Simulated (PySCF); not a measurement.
**Substituent chemical shifts**

Parent skeleton `[O:1]=[CH:2][SiH2:3][CH2:4][SiH2:5][PH2:6]`; one hydrogen on atom 4 is replaced by X. Hydrogens on one atom are averaged.

[PySCF 2.14: PBE0/pcSseg-1 with gauge-including orbitals; geometry from GFN2-xTB; single conformer; fast rotation and ring inversion assumed for equivalent nuclei; in vacuum; non-relativistic]

Referencing at the same level of theory: H2O for ¹⁷O; TMS for ¹³C and ²⁹Si and ¹H; ³¹P against H3PO4.

Known members:
```
      X     O1     C2    Si3    C4    Si5      P6  H(C2)  H(Si3)  H(C4)
    CHO  833.5  240.1  -65.6  41.6  -45.3  -292.0  12.12    4.19   2.39
CH2SiH3  947.8  248.8  -59.6   3.4  -36.8  -310.2  12.41    4.54  -0.13
```

Four more derivatives gave (δ, ppm):
```json
{"compound": "1", "O1": "831.9", "C2": "239.2", "Si3": "-71.8", "C4": "21.5", "Si5": "-42.8", "P6": "-297.1", "H(C2)": "12.15", "H(Si3)": "4.27", "H(C4)": "1.81"}
{"compound": "2", "O1": "882.9", "C2": "256.7", "Si3": "-58.4", "C4": "15.2", "Si5": "-38.6", "P6": "-303.5", "H(C2)": "12.21", "H(Si3)": "4.65", "H(C4)": "0.64"}
{"compound": "3", "O1": "971.7", "C2": "247.8", "Si3": "-51.7", "C4": "20.4", "Si5": "-39.2", "P6": "-310.6", "H(C2)": "12.99", "H(Si3)": "4.29", "H(C4)": "1.96"}
{"compound": "4", "O1": "948.3", "C2": "247.0", "Si3": "-50.3", "C4": "-1.2", "Si5": "-38.4", "P6": "-313.0", "H(C2)": "12.37", "H(Si3)": "4.37", "H(C4)": "0.20"}
```

Their substituents are CH3, COOCH3, iPr, vinyl. Which is which?

Results:

1: X = COOCH3 (COC(=O)[C@@H]([SiH2]P)[SiH2]C=O); 2: X = iPr (CC(C)[C@H]([SiH2]P)[SiH2]C=O); 3: X = vinyl (C=C[C@@H]([SiH2]P)[SiH2]C=O); 4: X = CH3 (C[C@@H]([SiH2]P)[SiH2]C=O).

Unscaled 17O shifts of doubly bonded oxygen tend to come out too high, by tens of ppm or more. Experimental scales use liquid or dissolved standards, which lie at an offset from isolated H2O (liquid H2O: subtract about 36 ppm) and H3PO4.

Run times: 6 timed runs behind this (PBE0/pcSseg-1 NMR shielding; inputs of 17 to 24 atoms) took 48 s to 3.3 min of wall time each (median 2.6 min), on one thread of various Arm Neoverse and Intel Xeon processors. The hosts were shared with other jobs, which can slow a run.
